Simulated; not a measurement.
Calculated with an electronic-structure code (gas phase, PBE0-D4/def2-TZVP geometries, no zero-point term in ΔE). CBS: MP2 limit from def2 TZ/QZ plus the TZ coupled-cluster correction, frozen cores. DFT in def2-TZVPP. B3LYP here is the variant with VWN-RPA as its local correlation; programs differ in this. HSE06 is defined as in plane-wave codes. For Br, Ge outer-core shells are correlated without core-valence functions, which leaves a few kJ/mol of doubt a bond. Scalar relativity is left out up to krypton. Each species was taken in one conformer, which may not be the lowest.

Reaction (redistribution): `BrBBr` + `C[NH][GeH3]` → `CNBBr` + `[GeH3][Br]`

`BrBBr`:

```xyz
4

Br    0.227   -1.716   -0.546
B     0.130    0.065    0.080
Br   -1.416    1.120   -0.185
H     1.059    0.531    0.651
```

`C[NH][GeH3]`:

Z-matrix (Å, degrees):
```
C
N 1 1.450
H 1 1.100 2 114.8
H 1 1.094 2 110.2 3 121.9
H 1 1.094 2 109.5 3 -120.8
Ge 2 1.838 1 118.0 3 67.0
H 2 1.010 1 111.6 3 -66.0
H 6 1.549 2 113.3 1 -56.3
H 6 1.536 2 107.2 1 -177.3
H 6 1.537 2 107.0 1 63.0
```

`CNBBr`:

```xyz
9

C    -0.269   -0.250    1.156
N    -0.010   -0.395   -0.258
B     0.322    0.622   -1.127
Br    0.631    0.219   -2.993
H     0.434   -0.839    1.752
H    -1.285   -0.568    1.409
H    -0.160    0.798    1.435
H    -0.087   -1.338   -0.610
H     0.425    1.752   -0.765
```

`[GeH3][Br]`:

Cartesian coordinates in Å:
```
Ge -0.108 -0.139 -0.074
Br 1.198 1.542 0.822
H -0.736 -0.897 1.099
H 0.817 -1.039 -0.899
H -1.171 0.532 -0.948
```

```
             level  ΔE (kJ/mol)  difference from CCSD(T)/CBS
       LDA (SPW92)       -160.3                        -10.0
           BLYP-D4       -155.3                         -5.0
            B97M-V       -154.8                         -4.5
        r2SCAN0-D4       -162.0                        -11.7
          HSE06-D4       -160.0                         -9.7
          BHLYP-D4       -166.1                        -15.8
           ωB97M-V       -160.9                        -10.6
            B2PLYP       -158.3                         -8.0
            revPBE       -154.1                         -3.8
              PBE0       -161.4                        -11.1
             B3LYP       -163.7                        -13.4
           r2SCANh       -159.9                         -9.6
     CCSD/def2-SVP       -160.8                        -10.5
    MP2/def2-TZVPP       -148.7                          1.6
SCS-MP2/def2-QZVPP       -150.6                         -0.3
    CCSD/CBS(def2)       -153.3                         -3.0
       CCSD(T)/CBS       -150.3                            0
```

Largest T1 diagnostic among the species: 0.011.

From PBE to PBE0 (25 % exact exchange), in def2-TZVPP and without D4, ΔE moves by −5.1 kJ/mol. In def2-TZVPP, CCSD(T) changes the Hartree–Fock value by +20.9 kJ/mol (the triples alone add +3.0 kJ/mol) and MP2 changes it by +22.8 kJ/mol.

CCSD(T)/CBS has its own doubt, a few kJ/mol and more with outer-core shells, so smaller differences from it don't rank the levels.

Wall times of runs on species here (4 to 10 atoms): BLYP-D4/def2-TZVPP single point (4 runs), 0.65 to 2.9 s each; BHLYP-D4/def2-TZVPP single point (4 runs), 0.9 to 6 s each; r2SCAN0-D4/def2-TZVPP single point (4 runs), 1.7 to 7 s each; wB97M-V/def2-TZVPP single point (4 runs), 3.5 to 19 s each; PBE0-D4/def2-TZVP relaxation (4 runs), 4.6 to 31 s each; PBE0-D4/def2-TZVP vibrational analysis (4 runs), 21 s to 2.8 min each. They ran on 2 to 4 threads of Arm Neoverse V1 or Arm Neoverse V2 (where recorded). Some hosts were shared, so the times are rough. The program was a development build.
